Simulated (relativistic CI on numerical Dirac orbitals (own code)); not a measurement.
**Energy levels of Og LXV**

Computed by Dirac-Coulomb-Breit CI, separate exchange-only KLI orbitals for each configuration, model QED (radiative potential, 1s self-energy scaled to tabulated hydrogen-like ionisation energies up to Z = 110 and extrapolated), unscaled Slater integrals (own radial code, finite nucleus).

Configuration list (outside the closed core [Ar] 3d10 4p6): 4s²4d¹⁰4f⁸, 4s²4d⁹4f⁹, 4s²4d⁸4f¹⁰, 4s²4d¹⁰4f⁷5s, 4s²4d¹⁰4f⁶5s², 4s4d¹⁰4f⁹, 4s²4d¹⁰4f⁷6s, 4d¹⁰4f¹⁰, 4s²4d¹⁰4f⁷7s, 4s4d¹⁰4f⁷5s². Levels of other configurations are missing.

The lowest level is 4s²4d¹⁰4f⁸ ³H6, with 28 % of that term; Hund's rules for 4s²4d¹⁰4f⁸ give ⁷F with J = 6, of which the calculation keeps J, while another term leads.

```tsv
No.	Configuration	Term	J	E (cm⁻¹)	%	jj configuration (%)
1	4s²4d¹⁰4f⁸	³H	6	0	28	4f7/2^2 (97)
2	4s²4d¹⁰4f⁸	³F	4	16940	28	4f7/2^2 (98)
3	4s²4d¹⁰4f⁸	³P	2	85370	23	4f7/2^2 (95)
4	4s²4d¹⁰4f⁸	³P	0	190499	52	4f7/2^2 (89)
5	4s²4d¹⁰4f⁸	⁵G	5	387906	30	4f5/2^5 4f7/2^3 (97)
6	4s²4d¹⁰4f⁸	⁷F	6	388624	30	4f5/2^5 4f7/2^3 (95)
7	4s²4d¹⁰4f⁸	⁵F	3	407749	21	4f5/2^5 4f7/2^3 (97)
8	4s²4d¹⁰4f⁸	⁵D	4	429403	31	4f5/2^5 4f7/2^3 (96)
9	4s²4d¹⁰4f⁸	³M	10	433105	42	4f5/2^5 4f7/2^3 (99)
10	4s²4d¹⁰4f⁸	³I	7	442685	30	4f5/2^5 4f7/2^3 (99)
11	4s²4d¹⁰4f⁸	⁵D	1	450628	37	4f5/2^5 4f7/2^3 (95)
12	4s²4d¹⁰4f⁸	³K	8	466026	36	4f5/2^5 4f7/2^3 (98)
13	4s²4d¹⁰4f⁸	³G	5	472396	26	4f5/2^5 4f7/2^3 (98)
14	4s²4d¹⁰4f⁸	³L	9	476404	35	4f5/2^5 4f7/2^3 (99)
15	4s²4d¹⁰4f⁸	³H	6	488467	32	4f5/2^5 4f7/2^3 (98)
16	4s²4d¹⁰4f⁸	³H	5	489298	26	4f5/2^5 4f7/2^3 (99)
17	4s²4d¹⁰4f⁸	³F	3	492764	22	4f5/2^5 4f7/2^3 (98)
18	4s²4d¹⁰4f⁸	³I	7	506285	31	4f5/2^5 4f7/2^3 (99)
19	4s²4d¹⁰4f⁸	³F	2	511082	38	4f5/2^5 4f7/2^3 (96)
20	4s²4d¹⁰4f⁸	³P	2	538236	30	4f5/2^5 4f7/2^3 (94)
21	4s²4d¹⁰4f⁸	⁵D	3	548867	23	4f5/2^5 4f7/2^3 (97)
22	4s²4d¹⁰4f⁸	³H	4	550389	24	4f5/2^5 4f7/2^3 (97)
23	4s²4d¹⁰4f⁸	³H	6	551940	29	4f5/2^5 4f7/2^3 (96)
24	4s²4d¹⁰4f⁸	³K	8	558602	36	4f5/2^5 4f7/2^3 (97)
25	4s²4d¹⁰4f⁸	³F	4	559786	24	4f5/2^5 4f7/2^3 (94)
26	4s²4d¹⁰4f⁸	³F	2	565355	32	4f5/2^5 4f7/2^3 (94)
27	4s²4d¹⁰4f⁸	³P	0	571900	45	4f5/2^5 4f7/2^3 (84)
28	4s²4d¹⁰4f⁸	³H	5	585967	22	4f5/2^5 4f7/2^3 (96)
29	4s²4d¹⁰4f⁸	³I	7	599972	33	4f5/2^5 4f7/2^3 (98)
30	4s²4d¹⁰4f⁸	³D	1	604281	33	4f5/2^5 4f7/2^3 (96)
```

Energies count from the lowest computed level. Filled j subshells are mostly left out of the jj labels.

The mean weight of the leading LS term, summed over parents, in these 30 levels is 31 %, and that of the leading jj configuration (from the same eigenvectors) 96 %, so jj coupling describes them better and the LS labels are nominal.

At this charge energies of transitions that change n are usually good to better than 1 %, and those within a shell (Δn = 0) to a few per cent.

LS names give the leading component of a level, which can be under half, so a name can repeat, a term be missing and a line seem to break the LS rules.

The calculation behind this took 19 s of wall time on one thread (processor not recorded).
